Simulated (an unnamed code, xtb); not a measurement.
## Two structures of C5H11B

Structure X is a singlet given by its coordinates and structure Y is `BC[C@@H](C)C=C`, a singlet. Both are isolated molecules in the gas phase, relaxed with PBE-D3(BJ)/def2-SVP; the shapes shown needn't be the lowest conformers.

X (Å):

```
atom    x (Å)    y (Å)    z (Å)
   C   0.5314  -1.8304  -0.1079
   C   0.3727  -2.8884  -1.0214
   C   1.1776  -4.0765  -0.8593
   C  -0.5118  -0.7601   0.0854
   C  -0.2036   0.5224  -0.6989
   B   0.3529  -3.5964   0.5443
   H   1.1717  -3.4620   1.4298
   H  -0.7612  -3.9964   0.8158
   H   1.5512  -1.5789   0.2287
   H  -0.6140  -2.9905  -1.5056
   H   0.8580  -4.9699  -1.4151
   H   2.2654  -3.9742  -0.7255
   H  -1.5059  -1.1613  -0.2058
   H  -0.5836  -0.5225   1.1685
   H  -0.9699   1.3014  -0.5124
   H  -0.1733   0.3277  -1.7905
   H   0.7809   0.9453  -0.4104
```

Close contacts (Å): C1–C2 1.41, C1–C4 1.51, C1–B6 1.89, C2–C3 1.44, C2–B6 1.72, C3–B6 1.70, C4–C5 1.53, C1–H9 1.10, C2–H10 1.10, C3–H11 1.10, C3–H12 1.10, C4–H13 1.11, C4–H14 1.11, C5–H15 1.11, C5–H16 1.11, C5–H17 1.11, B6–H7 1.21, B6–H8 1.21.

Y (Å):

```xyz
17

C     0.8451   -0.9432    0.2404
C     0.2001   -2.1973   -0.3864
C    -0.4434   -3.0679    0.7069
C    -0.8123   -1.8268   -1.4411
C    -0.7515   -2.1651   -2.7402
B     2.1176   -1.1058    1.1193
H     2.7923   -2.1226    1.0765
H     2.5119   -0.1774    1.8040
H     1.2692   -0.2875   -0.5712
H     0.0809   -0.2840    0.7117
H     1.0052   -2.7906   -0.8738
H     0.3068   -3.3562    1.4726
H    -0.8787   -3.9944    0.2828
H    -1.2577   -2.5172    1.2242
H    -1.6680   -1.2215   -1.0826
H     0.0835   -2.7681   -3.1362
H    -1.5287   -1.8560   -3.4564
```

Task: Estimate E(Y) − E(X) at the level CCSD(T)/def2-SVP + ΔMP2/def2-TZVPP.

Result: Calculated at CCSD(T)/def2-SVP + ΔMP2/def2-TZVPP: E(Y) − E(X) = +1.71 kcal/mol, so structure X lies lower.

Level by level:

```
                             level             geometry  E(Y) − E(X) (kcal/mol)  departure from the last row (kcal/mol)  job, with rough time for the two
               PBE-D3(BJ)/def2-SVP  PBE-D3(BJ)/def2-SVP                    +10.43                                   +8.72                optimisation, 98 s
                       HF/def2-SVP  PBE-D3(BJ)/def2-SVP                    −10.16                                  −11.88           part of the CCSD(T) run
                      MP2/def2-SVP  PBE-D3(BJ)/def2-SVP                     +5.93                                   +4.22           part of the CCSD(T) run
                  CCSD(T)/def2-SVP  PBE-D3(BJ)/def2-SVP                     +1.66                                   −0.05                      single point
CCSD(T)/def2-SVP + ΔMP2/def2-TZVPP  PBE-D3(BJ)/def2-SVP                     +1.71                                                       single point, 2 min
```

HF/def2-SVP puts the two in the other order. The largest departure from CCSD(T)/def2-SVP + ΔMP2/def2-TZVPP is that of HF/def2-SVP, 11.88 kcal/mol. Levels run at GFN2-xTB geometries aren't shown. The last row adds to CCSD(T) the change of the MP2 difference between the two basis sets, here +0.05 kcal/mol.

With thermal terms from frequencies at re-optimised GFN2-xTB minima (ideal gas, soft modes damped towards free rotors, one conformer each, 298.15 K, 1 atm): the zero-point term adds −0.88 kcal/mol; ΔH is +0.97 and ΔG +0.83 kcal/mol.

The correlated steps freeze 6 core orbitals. Mirror images aren't counted in ΔG. Programs: unnamed code, xtb 6.7.1; the last row on 2 threads of Intel(R) Xeon(R) Platinum 8259CL CPU @ 2.50GHz (Skylake/Cascade Lake) on a shared host.
